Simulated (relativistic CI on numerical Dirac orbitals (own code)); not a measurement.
Es26+: q coefficients and field-shift factors

Calculated at this level of theory: Dirac-Coulomb-Breit CI, KLI orbitals optimised for each configuration, derivatives by finite differences, unscaled Slater integrals, QED left out (own radial code, finite nucleus).

Configurations in the expansion (outside the closed core [Kr] 4d10 4f14): 5s2 5p6 5d5, 5s2 5p6 5d4 5f, 5s2 5p4 5d7, 5s2 5p6 5d4 6s, 5s 5p6 5d6, 5s2 5p6 5d3 6s2, 5p6 5d7, 5p6 5d5 6s2. Levels of other configurations are missing.

With x = (α/α₀)² − 1 an excitation energy changes as ω = ω₀ + qx; K = 2q/ω₀ is the relative enhancement. Terms are leading LS components, so labels can repeat. The field-shift factor is F = δν/δ⟨r²⟩ for the transition from the lowest level.

Lowest level 5s2 5p6 5d5 4P_5/2.

| Level | ω₀ (cm⁻¹) | q (cm⁻¹) | K | F (GHz/fm²) |
| --- | --- | --- | --- | --- |
| 5s2 5p6 5d5 6S_5/2 | 109990 | 136600 | 2.48 | 22.6 |
| 5s2 5p6 5d5 4G_7/2 | 137269 | 134100 | 1.95 | 22.6 |
| 5s2 5p6 5d5 4D_3/2 | 138271 | 135400 | 1.96 | 21.4 |
| 5s2 5p6 5d5 2H_11/2 | 144773 | 133700 | 1.85 | 23.9 |
| 5s2 5p6 5d5 2G_9/2 | 153381 | 136300 | 1.78 | 23.6 |
| 5s2 5p6 5d5 2D_5/2 | 158562 | 139100 | 1.75 | 24 |
| 5s2 5p6 5d5 4P_1/2 | 163599 | 145300 | 1.78 | 23.6 |
| 5s2 5p6 5d5 2F_7/2 | 169032 | 136200 | 1.61 | 22 |
| 5s2 5p6 5d5 2D_3/2 | 200531 | 147200 | 1.47 | 27 |
| 5s2 5p6 5d5 6S_5/2 | 243679 | 268500 | 2.2 | 43 |
| 5s2 5p6 5d5 4D_7/2 | 263681 | 272600 | 2.07 | 43.9 |
| 5s2 5p6 5d5 2I_11/2 | 269476 | 271100 | 2.01 | 45.7 |
| 5s2 5p6 5d5 4G_9/2 | 271558 | 271200 | 2 | 44.5 |

At this charge energies of transitions that change n are usually good to better than 1 %, and those within a shell (Δn = 0) to a few per cent. Terms inside the open d or f shell come out 10 to 20 % too wide with unscaled integrals.
